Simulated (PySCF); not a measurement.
Ranking problems on computed properties.

All species are isolated and taken at one optimised geometry, non-relativistic unless stated. Electronic properties by PySCF.

Dipoles, sizes and rotational constants follow the conformer. The torsions of the flexible species, by atom-mapped SMILES:
- `[BH3-:1][P+:2]([F:3])([F:4])[PH2:5]`: H–P5–P2–B1 -47°, H–P5–P2–B1 46°
- `[CH2:1][C@@H:2]([CH:3]=[CH2:4])[C@H:5]1[O:6]/[C:7]1=[CH:8]/[Cl:9]`: C1–C2–C3–C4 -107°, C1–C2–C5–O6 95°
- `[CH2:1]/[N:2]=[CH:3]\[SiH2:4][PH2:5]`: N2–C3–Si4–P5 -41°, H–P5–Si4–C3 67°, H–P5–Si4–C3 160°
- `[CH3:1][O:2][C:3]1=[CH:4][CH2:5][C:6]1=[O:7]`: C1–O2–C3–C4 180°
- `[CH3:1][O:2][CH-:3][C:4]([F:5])[O:6][CH3:7]`: C1–O2–C3–C4 -64°, O2–C3–C4–F5 -68°, C3–C4–O6–C7 -152°

**Question.** Rank by static isotropic polarisability, lowest first (CAM-B3LYP/def2-SVPD at PBE0-D3(BJ)/def2-SVP geometries).
A. `C[SiH]([SiH3])[SiH3]`
B. `[H][Ge]([H])([NH]C(C)C)[NH]C(C)C`
C. `C[N](C)(C)->[Zn]([Br])([Br])<-[N](C)(C)C`
D. `[BH3-][P+](F)(F)P`

**Answer.** D (71.7 au), A (104.2 au), B (120.9 au), C (158.0 au).

**Question.** By how much do the two ends of that ranking differ?

**Answer.** By 86.3 au, between `C[N](C)(C)->[Zn]([Br])([Br])<-[N](C)(C)C` and `[BH3-][P+](F)(F)P`.

**Question.** Rank by lowest singlet excitation, lowest first (TDDFT CAM-B3LYP/def2-SVPD at PBE0-D3(BJ)/def2-SVP geometries).
A. `C[N](C)(C)->[Zn]([Br])([Br])<-[N](C)(C)C`
B. `CC([NH][GeH2][NH]C(C)C)C`
C. `[BH3-][P+](F)(F)P`
D. `C[SiH]([SiH3])[SiH3]`
E. `[F][Ti]([F])([F])([F])(<-[n]1ccccc1)<-[n]1ccccc1`

**Answer.** E (5.44 eV), B (6.08 eV), C (6.31 eV), A (6.47 eV), D (6.62 eV).

**Question.** Rank by smallest rotational constant, lowest first (GFN2-xTB).
A. `F[C]([CH-]OC)OC` [radical]
B. `[CH2]/N=C\[SiH2]P` [radical]
C. `[CH2][C@@H](C=C)[C@H]1O/C1=C/Cl` [radical]
D. `COC1=CCC1=O`

**Answer.** C (0.678 GHz), A (1.331 GHz), B (1.536 GHz), D (1.664 GHz).

**Question.** By how much do the two ends of that ranking differ?

**Answer.** By 0.986 GHz, between `COC1=CCC1=O` and `[CH2][C@@H](C=C)[C@H]1O/C1=C/Cl` [doublet state].

**Question.** Rank by HOMO energy, lowest first (CAM-B3LYP/def2-SVPD at PBE0-D3(BJ)/def2-SVP geometries).
A. `[H][Ge]([H])([NH]C(C)C)[NH]C(C)C`
B. `[F][Ti]([F])([F])([F])(<-[n]1ccccc1)<-[n]1ccccc1`
C. `[BH3-][P+](F)(F)P`
D. `C[N](C)(C)->[Zn]([Br])([Br])<-[N](C)(C)C`

**Answer.** C (-9.80 eV), B (-9.40 eV), D (-8.31 eV), A (-7.84 eV).

**Question.** Give the two extremes of that set in hartree.

**Answer.** `[BH3-][P+](F)(F)P`: -0.360 Eh; `[H][Ge]([H])([NH]C(C)C)[NH]C(C)C`: -0.288 Eh.

**Question.** Rank by lowest triplet excitation (Tamm–Dancoff), lowest first (TDA CAM-B3LYP/def2-SVPD at PBE0-D3(BJ)/def2-SVP geometries).
A. `[F][Ti]([F])([F])([F])(<-[n]1ccccc1)<-[n]1ccccc1`
B. `[BH3-][P+](F)(F)P`
C. `C[N](C)(C)->[Zn]([Br])([Br])<-[N](C)(C)C`
D. `C[SiH]([SiH3])[SiH3]`

**Answer.** A (4.28 eV), B (5.24 eV), D (5.83 eV), C (6.23 eV).

Run times: 9 timed runs behind this (inputs of 10 to 29 atoms) needed 25 s to 9.5 min of wall time each (median 2.1 min), on 1 to 2 threads of various Arm Neoverse and Intel Xeon processors. For example: TDDFT PBE0/def2-SVPD (13 atoms), 25 s on one thread; TDDFT CAM-B3LYP/def2-SVPD (5 runs, 10 to 29 atoms), 1.8 to 9.5 min each on 1 to 2 threads. This isn't a like-for-like benchmark. The hosts were shared with other jobs.
